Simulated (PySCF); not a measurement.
**Electron correlation in At²⁺ (astatine, charge +2)**

[Xe] 4f14 5d10 6s1 6p4, high-spin 4P determinant (an excited configuration). Computed with PySCF 2.14 in aug-cc-pVTZ-DK3 (9s8p6d3f, 84 functions), with scalar relativity by spin-free X2C-1e. Frozen: [Xe] 4f14 5d10; 5 electrons correlated.

| level | correlation energy (mhartree) |
| --- | --- |
| CCSD | -95.71 |
| (T) | -9.16 |
| CCSD(T) | -104.87 |

Diagnostics: T1 = 0.017, D1 = 0.0316, largest double amplitude 0.334.

Spin-orbit coupling is strong in this species (close to jj coupling), so the high-spin LS determinant is a model state, not a physical level. A double-excitation amplitude exceeds 0.15, a sign of near-degeneracy.

Cost of the coupled-cluster step: of the order of 3 core-seconds, for 5 correlated electrons.

Iterations:

```
CC2 = 0
CCSD nocc = (np.int64(4), np.int64(1)), nmo = (45, 45)
frozen orbitals [[0, 1, 2, 3, 4, 5, 6, 7, 8, 9, 10, 11, 12, 13, 14, 15, 16, 17, 18, 19, 20, 21, 22, 23, 24, 25, 26, 27, 28, 29, 30, 31, 32, 33, 34, 35, 36, 37, 38], [0, 1, 2, 3, 4, 5, 6, 7, 8, 9, 10, 11, 12, 13, 14, 15, 16, 17, 18, 19, 20, 21, 22, 23, 24, 25, 26, 27, 28, 29, 30, 31, 32, 33, 34, 35, 36, 37, 38]]
max_cycle = 100
direct = 0
conv_tol = 1e-08
conv_tol_normt = 1e-06
diis_space = 8
diis_start_cycle = 0
Init t2, MP2 energy = -0.0592752622299854
Init E_corr(UCCSD) = -0.0592752622456502
cycle = 1  E_corr(UCCSD) = -0.0728722541240378  dE = -0.0135969919  norm(t1,t2) = 0.0896079
cycle = 2  E_corr(UCCSD) = -0.078825505883609  dE = -0.00595325176  norm(t1,t2) = 0.0675141
cycle = 3  E_corr(UCCSD) = -0.0952458449963417  dE = -0.0164203391  norm(t1,t2) = 0.0545644
cycle = 4  E_corr(UCCSD) = -0.093494738258961  dE = 0.00175110674  norm(t1,t2) = 0.013269
cycle = 5  E_corr(UCCSD) = -0.0963291891721173  dE = -0.00283445091  norm(t1,t2) = 0.00872828
cycle = 6  E_corr(UCCSD) = -0.0955047162667338  dE = 0.000824472905  norm(t1,t2) = 0.00431039
cycle = 7  E_corr(UCCSD) = -0.0953412615129055  dE = 0.000163454754  norm(t1,t2) = 0.00268918
cycle = 8  E_corr(UCCSD) = -0.0958621055407482  dE = -0.000520844028  norm(t1,t2) = 0.00175798
cycle = 9  E_corr(UCCSD) = -0.0957002600222872  dE = 0.000161845518  norm(t1,t2) = 0.000611349
cycle = 10  E_corr(UCCSD) = -0.0957148813349336  dE = -1.46213126e-05  norm(t1,t2) = 7.31822e-05
cycle = 11  E_corr(UCCSD) = -0.0957089349295464  dE = 5.94640539e-06  norm(t1,t2) = 3.25163e-05
cycle = 12  E_corr(UCCSD) = -0.095709002240348  dE = -6.73108016e-08  norm(t1,t2) = 1.43535e-05
cycle = 13  E_corr(UCCSD) = -0.0957090167072179  dE = -1.44668699e-08  norm(t1,t2) = 1.12703e-05
cycle = 14  E_corr(UCCSD) = -0.0957091246390868  dE = -1.07931869e-07  norm(t1,t2) = 9.93967e-06
cycle = 15  E_corr(UCCSD) = -0.0957091671653347  dE = -4.25262479e-08  norm(t1,t2) = 5.75095e-06
cycle = 16  E_corr(UCCSD) = -0.0957091507692255  dE = 1.63961091e-08  norm(t1,t2) = 1.28854e-06
cycle = 17  E_corr(UCCSD) = -0.0957091336043896  dE = 1.71648359e-08  norm(t1,t2) = 3.97927e-07
cycle = 18  E_corr(UCCSD) = -0.0957091264110571  dE = 7.19333254e-09  norm(t1,t2) = 1.00954e-07
UCCSD converged
E(UCCSD) = -22863.28672390583  E_corr = -0.09570912641105708
UCCSD(T) correction = -0.00916063331976823
```

Spin-orbit coupling is strong in this species, so the high-spin LS determinant is a model state.
